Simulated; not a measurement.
The first iterations of a band of Cl2H2Si + H3N (9 atoms, charge 0, multiplicity 1).

Level of theory: RKS B3LYP-D4/def2-SVP.

```json
{
  "movable images": "9",
  "climbing image": "yes",
  "spring": "5.0 eV/Å²",
  "optimiser": "quadratic models (default)",
  "start path": "through a guess of the saddle point",
  "force threshold": "0.05 eV/Å",
  "iteration limit": "60",
  "end points": "relaxed"
}
```

First end point:

```xyz
9
Properties=species:S:1:pos:R:3
Si -0.508 -1.177 -0.417
H 0.971 -1.225 -0.435
Cl -1.213 -2.966 -1.178
Cl -1.162 -0.966 1.539
H -1.069 -0.079 -1.234
H 1.594 1.171 0.416
N 0.841 1.850 0.520
H 0.166 1.455 1.173
H 0.381 1.938 -0.384
```

Last end point:

```xyz
9
Properties=species:S:1:pos:R:3
Si -1.191 -0.209 -0.193
H 2.924 -0.583 0.556
Cl -0.216 -1.736 -1.229
Cl -1.699 -0.993 1.650
H -2.391 0.151 -0.974
H 2.344 -0.811 0.117
N -0.239 1.184 0.067
H 0.551 1.161 0.705
H -0.083 1.835 -0.699
```

| iteration | highest image above the first end (eV) | largest band force component (eV/Å) |
| --- | --- | --- |
| 1 | 4.861 | 18.853 |
| 2 | 1.915 | 3.873 |
| 3 | 1.819 | 3.890 |
| 4 | 1.794 | 0.710 |
| 5 | 1.903 | 4.133 |
| 6 | 1.711 | 1.192 |

**Question.** Does the band converge within its limit, and where does its top end?

**Answer.** The forces met the threshold. It ended after 19 iterations with the highest image 1.772 eV above the first end. Neighbouring images differ by up to 1.5 eV, so the band resolves the path poorly. A vibrational analysis at the climbing image gives one clearly imaginary mode, 1490i cm⁻¹: a first-order saddle point. The orbitals stay closed-shell, which can raise the energy where a bond breaks towards radicals; this wasn't checked here.

Time of the run: 2.1 min on 2 threads of AMD EPYC 9R45 96-Core Processor (Zen 5), with other jobs on the host, peak memory 0.21 GiB.
